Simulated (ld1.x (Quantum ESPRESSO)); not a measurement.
**Building the PAW potential for Pb (PBE, scalar-relativistic).**

lead, PAW, made with ld1.x (Quantum ESPRESSO) 7.5 (PBE, scalar-relativistic). Core [Xe] 4f14 5d10, reference 6s2 6p1 (charge +1). Waves: 6s (bound): rcut 1.20, rcutus 1.60 bohr; 6s channel at -1 Ry: rcut 1.20, rcutus 1.60 bohr; 6p (bound): rcut 2.05, rcutus 2.55 bohr; 6p channel at 0.55 Ry: rcut 2.05, rcutus 2.55 bohr. Local part: all-electron potential smoothed inside 1.45 bohr (lloc = -2). Core correction: a·sin(br)/r model core, default radius (ld1.x builds one for every PAW set, though the input has nlcc=.false.). Augmentation charge: PSQ, radius 1.05 bohr.

**Question.** Does the generator finish with these settings?

**Answer.** No. ld1.x (Quantum ESPRESSO) 7.5 stopped with "new_paw_hamiltonian: negative rho": the spherical valence density built from the smooth waves and the augmentation charge turned negative at some radius.

The run behind this lasted 0.16 s of wall time on one thread (processor not recorded).
